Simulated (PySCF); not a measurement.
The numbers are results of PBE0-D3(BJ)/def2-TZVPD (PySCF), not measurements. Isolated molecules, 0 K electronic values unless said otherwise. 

Reference species (SMILES): `[BH2-]` (charge -1, multiplicity 3).

```
Item                            Result
-----------------------------  -------
highest occupied spin orbital  1.92 eV
```

Changed species: `[BH-]C=O` (X = formyl, multiplicity 3; the reference has X = H, multiplicity 3).

What does the change do to the highest occupied spin orbital?

The highest occupied spin orbital drops from 1.92 eV to 0.16 eV. Both values are positive: at this level the orbital is unbound in both triplet anions and is held in place by the finite basis, so the two values and the size of the drop depend on the basis set.
